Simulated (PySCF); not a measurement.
**Electron correlation in Al²⁺ (aluminium, charge +2)**

[Ne] 3p1, 2P determinant (an excited configuration). Computed with PySCF 2.14 in aug-cc-pwCVDZ (6s5p3d, 36 functions), with no relativity, point nucleus. Frozen: 1s2; 9 electrons correlated.

```tsv
level	correlation energy (mhartree)
CCSD	-121.00
(T)	-1.00
CCSD(T)	-122.00
```

Diagnostics: T1 = 0.0033, D1 = 0.0060, largest double amplitude 0.017.

Task: Is a single reference adequate?

Result: Yes: T1 lies below 0.03 and no double amplitude reaches 0.07.
